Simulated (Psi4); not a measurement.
Input for Psi4:
```
memory 2 GB

molecule {
0 2
  C     0.01269615    0.41171885   -0.01137087
  C     1.19873388   -0.11100266   -0.02785296
  F    -1.19104254   -0.12604551    0.03401395
  H     1.37985501   -1.18518672   -0.00369633
  H     2.07094770    0.51529918   -0.06708620
}

set basis sto-3g
set reference uks

energy('blyp')
print_variables()
```

Give the <S^2> at the level BLYP/STO-3G in Psi4.

0.755

Estimate the number of basis functions that BLYP/STO-3G returns for this input.

17

These values belong to the state on which the SCF converged, which isn't shown to be the lowest.
